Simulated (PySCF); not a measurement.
Start geometry of `[CH3][Ru]([CH3])(<-[C-]#[O+])(<-[C-]#[O+])(<-[C-]#[O+])<-[C-]#[O+]` (trans-RuMe2(CO)4) from GFN2-xTB (Å):
```
atom  x, y, z in Å
Ru1    0.0624   -0.0741    0.0088
C2    -0.0400   -0.0147    2.2066
H3    -0.5490    0.8946    2.5833
H4     1.0819   -0.0513    2.6197
H5    -0.5929   -0.8706    2.5715
C6     0.0003    0.0136   -2.2280
H7     0.5583    0.8659   -2.6190
H8    -0.9515    0.0221   -2.6462
H9     0.5107   -0.8668   -2.5583
C10    1.8725   -0.0218    0.0092
O11    2.9937   -0.0345    0.0019
C12   -1.8607    0.0211    0.0330
O13   -3.1025    0.0539   -0.0054
C14   -0.0238    1.8905    0.0250
O15    0.0346    2.9894    0.0205
C16   -0.0129   -1.8347    0.0264
O17   -0.0095   -2.9832    0.0115
```

What comes out of this run: PBE0-D3(BJ)/def2-SVP geometry optimisation, gas phase, def2 core potentials past Kr in PySCF?

```
atom  x, y, z in Å
Ru1   -0.0013    0.0010    0.0037
C2    -0.0381   -0.0082    2.2187
H3    -0.5263    0.8971    2.6056
H4     0.9801   -0.0479    2.6290
H5    -0.5922   -0.8785    2.5968
C6     0.0331    0.0075   -2.2114
H7     0.5788    0.8825   -2.5910
H8    -0.9853    0.0381   -2.6222
H9     0.5284   -0.8945   -2.5966
C10    1.9294   -0.0160   -0.0078
O11    3.0678   -0.0271   -0.0189
C12   -1.9320    0.0172   -0.0070
O13   -3.0703    0.0253   -0.0196
C14    0.0166    1.9316    0.0172
O15    0.0265    3.0698    0.0300
C16   -0.0177   -1.9301    0.0116
O17   -0.0261   -3.0685    0.0221
```

The energy falls by 1.526 eV over 9 energy and gradient evaluations, the largest force component goes from 0.1870 to 3.2e-04 Eh/bohr, and the atoms move by 0.066 Å rms after alignment. The bond that changes most is Ru1–C16 (ends: ruthenium bonded to 6 C; carbon bonded to O and Ru), which lengthens by 0.169 Å. Bonds longer at the end by more than 0.005 Å: 10 of 16; shorter: 6. Among the angles that change most is C2–Ru1–C6, from 174.3° to 179.9°. Rotational constants go from 953.6, 928.0, 667.8 to 914.1, 914.0, 641.3 MHz. The orientation of the end geometry is arbitrary; only internal coordinates are fixed.

The run used 201 basis functions and 75 SCF cycles in all. Time: 5.2 min wall; peak memory 0.95 GiB. Hardware: one thread, Arm Neoverse V1 (aarch64), no GPU, on a shared host.

Not checked by PBE0-D3(BJ)/def2-SVP frequencies.
